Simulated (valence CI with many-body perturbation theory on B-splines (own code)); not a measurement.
Level structure of Rn XXXVII

Calculated by valence CI with perturbative core correlation (CI+MBPT): four valence electrons over a frozen Dirac-Fock core [Kr] 4d10, a basis of 8 s, 8 p, 9 d, 9 f, 6 g, 3 h, 2 i functions for each j, with the one-electron correlation potential Σ1, the two-electron term Σ2, the three-electron term Σ3, Breit, model QED; selected CI, second order for the rest, scaled by the run's own slope (own B-spline code, finite nucleus).

No measured spectrum was set against this ion. As an estimate, large intervals hold to a few tenths of a per cent, small ones and those within an open d or f shell to about a per cent. Core correlation moves these levels by up to 6600 cm⁻¹, and in measured spectra 5 to 20 % of such shifts remained as error; rates that hang on mixing are uncertain with them. Only levels of the ground parity were solved; by the run's estimate the other parity begins above the list, which can be wrong where configurations are misplaced.

Levels 46 to 64 of 64, with energies above the lowest level, (4f5/2^4) J=4. "Leading %" is the weight of the configuration and term that name the level; weights of strongly mixed levels are sums over their largest components and can fall short. In the jj column 3d3/2^4 stands for four electrons in 3d with j = 3/2. Lifetimes count E1, E2, E3, M1 and M2 decay at the calculated energies, and are blank where another channel may lead or the interval is too uncertain; long ones can be off by a factor of two.

```tsv
No.	Configuration	Term	J	E (eV)	Leading %	Second component	Lifetime	g	Leading jj
46	4f4	3H	4	27.641	49	13 % 4f4 3G	131 μs	0.982	4f5/2^2 4f7/2^2 (66 %)
47	4f4	3G	4	28.419	48	13 % 4f4 3H	87.5 μs	1.081	4f5/2^2 4f7/2^2 (59 %)
48	4f4	3H	5	28.441	57	20 % 4f4 3G	211 μs	1.074	4f5/2^2 4f7/2^2 (82 %)
49	4f4	3F	3	28.460	46	30 % 4f4 3G	153 μs	1.016	4f5/2^2 4f7/2^2 (71 %)
50	4f4	3I	5	28.908	39	24 % 4f4 1H	129 μs	1.020	4f5/2^2 4f7/2^2 (43 %)
51	4f4	3F	2	29.895	45	19 % 4f4 1D	88.0 μs	1.017	4f5/2^2 4f7/2^2 (60 %)
52	4f4	3G	3	30.155	36	29 % 4f4 5D	119 μs	1.076	4f5/2^2 4f7/2^2 (62 %)
53	4f4	5D	0	30.946	48	31 % 4f4 3P	45.9 μs		4f5/2^2 4f7/2^2 (83 %)
54	4f4	1L	8	31.007	51	48 % 4f4 3K	483 μs	1.055	4f5/2^2 4f7/2^2 (97 %)
55	4f4	3D	1	31.095	54	34 % 4f4 3P	52.2 μs	0.776	4f5/2 4f7/2^3 (96 %)
56	4f4	3L	9	31.207	69	31 % 4f4 3M	119 μs	1.075	4f5/2 4f7/2^3 (99 %)
57	4f4	3F	3	31.396	50	32 % 4f4 3D	71.9 μs	1.150	4f5/2 4f7/2^3 (82 %)
58	4f4	3F	2	31.606	38	31 % 4f4 3P	76.9 μs	1.145	4f5/2 4f7/2^3 (69 %)
59	4f4	3K	7	31.620	67	32 % 4f4 3I	269 μs	1.051	4f5/2^2 4f7/2^2 (95 %)
60	4f4	3G	4	31.664	55	18 % 4f4 3H	68.8 μs	1.017	4f5/2 4f7/2^3 (53 %)
61	4f4	3H	6	31.791	51	22 % 4f4 3I	114 μs	1.086	4f5/2 4f7/2^3 (63 %)
62	4f4	3H	5	32.403	43	26 % 4f4 3G	63.4 μs	1.043	4f5/2^2 4f7/2^2 (52 %)
63	4f4	3G	5	32.709	37	19 % 4f4 3I	90.5 μs	1.090	4f5/2 4f7/2^3 (60 %)
64	4f4	1G	4	32.836	34	25 % 4f4 3F	101 μs	1.045	4f5/2 4f7/2^3 (50 %)
```

Where two levels of one J and parity lie close, their mixing, g and order are uncertain.

Run time: the calculation behind this took 4.4 min of wall time on one thread of Intel Xeon at 2.3 GHz. The host was shared, so the time is rough.
